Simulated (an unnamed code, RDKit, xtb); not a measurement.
System: sum formula HPO, net charge 0, singlet state. SMILES: O=P

Atoms: P1, O2, H3. Bonds: P1-O2, P1-H3.

Optimised bond lengths (Å) and angles (degrees) at several levels: GFN-FF with xtb; MMFF94 with RDKit; GFN2-xTB with xtb; SVWN5/def2-TZVP with the unnamed code; PBE/def2-TZVP with the unnamed code; r2SCAN/def2-TZVP with the unnamed code; PBE0/def2-TZVP with the unnamed code.

| coordinate | GFN-FF | MMFF94 | GFN2-xTB | SVWN5/def2-TZVP | PBE/def2-TZVP | r2SCAN/def2-TZVP | PBE0/def2-TZVP |
|---|---|---|---|---|---|---|---|
| P1-O2 | 1.493 | 1.668 | 1.455 | 1.486 | 1.500 | 1.486 | (withheld) |
| P1-H3 | 1.365 | 1.423 | 1.471 | 1.488 | 1.486 | 1.473 | (withheld) |
| O2-P1-H3 | 119.0 | 94.9 | 103.8 | 104.1 | 104.3 | 104.3 | 104.3 |

Task: Some entries are withheld; supply them.

Result: 
- P1-O2, PBE0/def2-TZVP: 1.478
- P1-H3, PBE0/def2-TZVP: 1.467
